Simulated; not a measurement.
The numbers below are computed, except where a source is named.
La, 57 electrons, occupied as [Xe] 5d1 6s2.

Code: a radial shooting solver on a logarithmic mesh with Libxc functionals. Model: Dirac Kohn-Sham, SOGGA, spin-unpolarised, spherical densities, finite nucleus; open shells fill j = l - 1/2 first; Fermi nuclear charge, rms radius 4.855 fm.

Energy parts (eV):
part                      energy
total                 -231117.87
kinetic                247302.37
electron-nucleus      -562387.59
Hartree                 89413.04
exchange-correlation    -5445.69

Orbitals (lengths in bohr, moments of r in powers of bohr; <r^-3> diverges for s and p1/2; r(90%) holds 90 % of the orbital's charge):
orbital  occ.  eigenvalue (eV)   <1/r>  <r^-3>      <r>  r(90%)
1s1/2       2        -38697.22   61.99       -  0.02508  0.0452
2s1/2       2        -6157.950   14.58       -   0.1070   0.166
2p1/2       2        -5808.633   14.57       -  0.08993   0.148
2p3/2       4        -5395.802   13.25    6678  0.09602   0.156
3s1/2       2        -1316.799   5.251       -   0.2850   0.419
3p1/2       2        -1169.388   5.164       -   0.2748   0.413
3p3/2       4        -1088.940   4.835    1335   0.2868   0.430
3d3/2       4        -830.3606   4.699   217.9   0.2578   0.404
3d5/2       6        -813.1435   4.615   198.9   0.2616   0.409
4s1/2       2        -265.6579   2.172       -   0.6544   0.940
4p1/2       2        -211.4112   2.068       -   0.6748   0.982
4p3/2       4        -194.2597   1.960   285.5   0.7018    1.02
4d3/2       4        -105.2704   1.741   38.42   0.7623    1.15
4d5/2       6        -102.2938   1.715   34.76   0.7720    1.16
5s1/2       2         -38.7694  0.8538       -    1.558    2.24
5p1/2       2         -24.0356  0.7531       -    1.750    2.55
5p3/2       4         -21.5153  0.7149   41.62    1.830    2.67
6s1/2       2          -3.6147  0.2846       -    4.419    6.46
5d3/2       1          -3.1123  0.4459   2.488    2.970    4.74
5d5/2       0          -2.9246  0.4357   2.196    3.038    4.86
6p1/2       0          -1.4006  0.2168       -    5.763    8.63
6p3/2       0          -1.2265  0.2064   2.874    6.047    9.06

The highest occupied level is 5d3/2 at -3.112 eV. Summed over all electrons, <r^2> = 95.07 bohr^2, which gives a Langevin (diamagnetic) susceptibility term of -75.3 x 10^-6 cm^3/mol.

Run time: the calculation behind this needed 0.21 s (wall time) on one thread (processor not recorded).
